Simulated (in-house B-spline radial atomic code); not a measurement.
Orbital energies and mean radii along the 6-electron series, configuration 1s2 2s2 2p1/2(2). The effective charge is n√(-2ε), a non-relativistic measure. Computed with an all-electron radial atomic-structure program (B-spline basis): Dirac-Hartree-Fock, jj configuration that fills j = l - 1/2 first, finite nuclei.

```csv
ion,Z,energy of 2p1/2 (Eh),mean radius of 2p1/2 (bohr),energy of 1s1/2 (Eh),mean radius of 1s1/2 (bohr),energy of 2s1/2 (Eh),mean radius of 2s1/2 (bohr),effective charge of 2p1/2
Po78+,84,-915.98,0.051069,-3788.84,0.015493,-928.46,0.062737,85.603
At79+,85,-942.56,0.050169,-3893.19,0.015243,-955.32,0.061703,86.836
Rn80+,86,-969.7,0.049287,-3999.36,0.014999,-982.71,0.060691,88.077
Fr81+,87,-997.41,0.04842,-4107.69,0.014759,-1010.7,0.059697,89.327
Ra82+,88,-1025.7,0.047569,-4218.08,0.014523,-1039.28,0.058721,90.585
Ac83+,89,-1054.61,0.046733,-4330.68,0.014291,-1068.48,0.057762,91.852
Th84+,90,-1084.12,0.045911,-4445.21,0.014064,-1098.26,0.056823,93.129
Pa85+,91,-1114.28,0.045102,-4562.25,0.013839,-1128.73,0.055897,94.415
U86+,92,-1145.08,0.044307,-4681.16,0.01362,-1159.79,0.054991,95.711
Np87+,93,-1176.56,0.043524,-4802.85,0.013402,-1191.6,0.054095,97.018
Pu88+,94,-1208.73,0.042754,-4926.4,0.01319,-1224.01,0.053219,98.335
Am89+,95,-1241.61,0.041994,-5052.65,0.01298,-1257.18,0.052355,99.664
Cm90+,96,-1275.22,0.041246,-5181.64,0.012772,-1291.12,0.051502,101
Bk91+,97,-1309.6,0.040508,-5312.98,0.012568,-1325.78,0.050663,102.36
Cf92+,98,-1344.75,0.03978,-5446.87,0.012367,-1361.2,0.049839,103.72
Es93+,99,-1380.7,0.039062,-5583.5,0.012168,-1397.43,0.049025,105.1
Fm94+,100,-1417.5,0.038354,-5722.8,0.011973,-1434.47,0.048224,106.49
Md95+,101,-1455.15,0.037654,-5865.04,0.01178,-1472.37,0.047434,107.89
No96+,102,-1493.7,0.036963,-6010.2,0.011589,-1511.15,0.046654,109.31
Lr97+,103,-1533.18,0.036279,-6158.18,0.011401,-1550.81,0.045887,110.75
```

(1) How does the screening of 2p1/2 change?

## Answers

(1) Z less the effective charge goes from -1.60 at Z = 84 to -7.75 at Z = 103; as the effective charge is taken from the energy by the non-relativistic formula, relativistic binding enters this too.

Run times: 20 timed runs behind this took 0.07 to 0.25 s of wall time each (median 0.11 s), on one thread (processor not recorded).
